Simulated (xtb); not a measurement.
Cl$_{3}$NbO, charge -1, doublet, geometry from GFN2-xTB (such geometries of metal compounds can be far from the true shape) (the multiplicity is a formal guess); xtb with GFN2-xTB.

A correct input:

Input for xtb:
```
$ xtb mol.xyz --gfn 2 --chrg -1 --uhf 1 --json

# file mol.xyz
5

Nb     0.26374544    -0.31008028    -0.17162870
O      1.77939030    -0.64239807    -0.83029859
Cl     0.65892793     1.21837753     1.63717132
Cl    -0.76825073     1.60379965    -1.16911086
Cl    -1.36412926    -1.77203155     0.33659633
```

It converges to -20.01461 Eh.

Edit:
```diff
 # file mol.xyz
-5
+4
```

Task: What happens when this is run?

Result: The first line of the XYZ file counts one atom too few. The run ends without an error, but with the wrong result: -15.34339 Eh against -20.01461 Eh for the correct input (4.67 Eh). Signs: gap 0.21 eV in place of 0.86 eV; gradient norm 0.037 Eh/bohr in place of 0.000 Eh/bohr.

Edit:
```diff
-$ xtb mol.xyz --gfn 2 --chrg -1 --uhf 1 --json
+$ xtb mol.xyz --gfn 2 --chrg -1 --uhf 1 --gnf2 --json
```

Task: Predict the outcome of the edited job.

Result: An option is misspelt. The program ignores the option; the run is otherwise unchanged.

Edit:
```diff
-$ xtb mol.xyz --gfn 2 --chrg -1 --uhf 1 --json
+$ xtb mol.xyz --gfn 2 --chrg 0 --uhf 1 --json
```

Task: Predict the outcome of the edited job.

Result: The charge was typed as 0. The run ends without an error, but with the wrong result: -19.72570 Eh against -20.01461 Eh for the correct input (181.3 kcal/mol). Signs: gap 1.98 eV in place of 0.86 eV; gradient norm 0.055 Eh/bohr in place of 0.000 Eh/bohr.

Edit:
```diff
 # file mol.xyz
-5
+6
```

Task: Predict the outcome of the edited job.

Result: The first line of the XYZ file counts one atom too many. The program stops before any SCF cycle: `-1- Error: Atom number missmatch in xyz file`.
